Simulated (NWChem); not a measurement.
System meant: AlH₅O; SMILES of its parts O.[AlH3]

NWChem input:

```
start job
memory heap 200 mb stack 900 mb global 1100 mb
geometry units angstroms noautoz
  Al     0.037447    -0.783296     0.024695
  H      1.216805    -1.229796    -0.950705
  H      0.274733    -0.898469     1.608225
  H     -1.473065    -0.891052    -0.508059
  O      0.117854     1.273353    -0.034863
  H      0.265813     1.628222     0.858326
  H     -0.731333     1.632100    -0.344352
end
basis spherical
  * library def2-svp
end
dft
  odft
  mult 2
  xc b3lyp
  iterations 150
  mulliken
end
task dft energy
```

End of the output:

```
 Summary of "ao basis" -> "" (spherical)
 ------------------------------------------------------------------------------
       Tag                 Description            Shells   Functions and Types
 ---------------- ------------------------------  ------  ---------------------
 *                          def2-svp                  on all atoms

                                 NWChem DFT Module
                                 -----------------

 Summary of "ao basis" -> "ao basis" (spherical)
 ------------------------------------------------------------------------------
       Tag                 Description            Shells   Functions and Types
 ---------------- ------------------------------  ------  ---------------------
 Al                         def2-svp                 8       18   4s3p1d
 H                          def2-svp                 3        5   2s1p
 O                          def2-svp                 6       14   3s2p1d

 Summary of "ao basis" -> "ao basis" (spherical)
 ------------------------------------------------------------------------------
       Tag                 Description            Shells   Functions and Types
 ---------------- ------------------------------  ------  ---------------------
 Al                         def2-svp                 8       18   4s3p1d
 H                          def2-svp                 3        5   2s1p
 O                          def2-svp                 6       14   3s2p1d

  number of electrons :                   26
  multiplicity        :                    2
 ------------------------------------------------------------------------
  no. of electrons and multiplicity not compatible                  26
 ------------------------------------------------------------------------
 ------------------------------------------------------------------------
  current input line :
    22: task dft energy
 ------------------------------------------------------------------------
 ------------------------------------------------------------------------
 There is an error in the input file
 ------------------------------------------------------------------------
 For more information see the NWChem manual at https://nwchemgit.github.io

0: no. of electrons and multiplicity not compatible:Received an Error in Communication
```

What is wrong, and how is it mended?

The program refused the input. Cause: the multiplicity doesn't fit the number of electrons (an even count wants an odd multiplicity, and the reverse). This input runs:
```
start job
memory heap 200 mb stack 900 mb global 1100 mb
geometry units angstroms noautoz
  Al     0.037447    -0.783296     0.024695
  H      1.216805    -1.229796    -0.950705
  H      0.274733    -0.898469     1.608225
  H     -1.473065    -0.891052    -0.508059
  O      0.117854     1.273353    -0.034863
  H      0.265813     1.628222     0.858326
  H     -0.731333     1.632100    -0.344352
end
basis spherical
  * library def2-svp
end
dft
  xc b3lyp
  iterations 150
  mulliken
end
task dft energy
```
It converges to -320.54209 Ha (B3LYP/def2-SVP).
